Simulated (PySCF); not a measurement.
## Telling isomers of C₇H₈N₂ apart by NMR

- NMR shieldings at PBE0/pcSseg-1/GIAO
- GFN2-xTB structure
- run in PySCF 2.14
- no solvent model, averaged over atoms made equivalent by symmetry, fast rotation or ring inversion, no relativistic terms, single conformer

Referencing at the same level of theory: ¹H and ¹³C against TMS. Where no couplings were computed, multiplicities follow the n + 1 count of equivalent neighbours, and m marks all less simple cases (inequivalent or close neighbours, rings, F or P nearby). Shifts are as computed. Against solution values, carbons near 30 ppm lie about +3 ppm off and those near 130 ppm about +5 ppm. Of 1211 compounds with measured shifts, 218 miss one by over three times the rms of a fit or turn the order of signals round; such compounds aren't used in these exercises. OH and NH positions are gas-phase values without hydrogen bonding to other molecules.

(1) Tabulate the signals of `[H]/N=C\c1cccc(N)c1`, `C#Cc1ncn(C)c1C`, `C#Cc1c(C)cnn1C`, `CCC/C(C#N)=C\C#N` and their relative energies.

(2) What is the quickest way to tell [H]/N=C\c1cccc(N)c1 from CCC/C(C#N)=C\C#N?

(3) What is the quickest way to tell C#Cc1ncn(C)c1C from CCC/C(C#N)=C\C#N?

(4) What is the quickest way to tell C#Cc1ncn(C)c1C from C#Cc1c(C)cnn1C?

Answers

(1) 
| SMILES | carbon types | δC | δH | E rel. (kcal/mol) |
| --- | --- | --- | --- | --- |
| [H]/N=C\c1cccc(N)c1 | 2×C 5×CH | 171.8, 153.2, 139.1, 135.4, 119.7, 119.2, 115.6 | 11.66 (br s, 1H), 8.30 (s, 1H), 7.54 (m, 1H), 7.15 (d, 1H), 6.76 (d, 1H), 6.63 (s, 1H), 3.54 (br s, 2H) | 0.0 |
| C#Cc1ncn(C)c1C | 3×C 2×CH 2×CH3 | 139.5, 138.6, 128.0, 87.0, 82.8, 32.5, 11.5 | 6.98 (s, 1H), 3.58 (s, 3H), 2.75 (s, 1H), 2.44 (s, 3H) | 34.3 |
| C#Cc1c(C)cnn1C | 3×C 2×CH 2×CH3 | 141.3, 131.6, 126.0, 97.8, 77.8, 39.2, 11.4 | 7.36 (s, 1H), 4.04 (s, 3H), 3.45 (s, 1H), 2.37 (s, 3H) | 44.2 |
| CCC/C(C#N)=C\C#N | 3×C 1×CH 2×CH2 1×CH3 | 147.6, 123.1, 119.8, 118.2, 42.2, 29.0, 17.0 | 5.88 (s, 1H), 2.58 (t, 2H), 1.63 (m, 2H), 1.20 (t, 3H) | 26.8 |

Energies are electronic energies at PBE0/pcSseg-1 on these geometries, without zero-point or thermal terms, each for the one conformer computed, which needn't be the lowest.

(2) Both give the same number of carbon signals, but DEPT or the intensities differ. The first has a C=N carbon (CH) at 171.8 ppm, the second an allylic sp3 CH2 at 42.2 ppm. Their most deshielded carbons lie at 171.8 and 147.6 ppm. In the proton spectra the most deshielded non-exchanging signals are 8.30 (s, 1H) and 5.88 (s, 1H).

(3) Both give the same number of carbon signals, but DEPT or the intensities differ. The first has an alkyne carbon (C) at 82.8 ppm, the second an allylic sp3 CH2 at 42.2 ppm. Their most deshielded carbons lie at 139.5 and 147.6 ppm. In the proton spectra the most deshielded non-exchanging signals are 6.98 (s, 1H) and 5.88 (s, 1H).

(4) Both give the same number of carbon signals, with the same numbers of each carbon type, so the positions decide. The first has a terminal alkyne carbon (CH) at 87.0 ppm, the second a terminal alkyne carbon (CH) at 97.8 ppm. Their most deshielded carbons lie at 139.5 and 141.3 ppm.

Timing: 4 timed runs behind this (PBE0/pcSseg-1 NMR shielding; inputs of 17 atoms) took 29 to 33 s of wall time each, on one thread of various Arm Neoverse and Intel Xeon processors (where recorded). Some hosts were shared, so the times are rough.
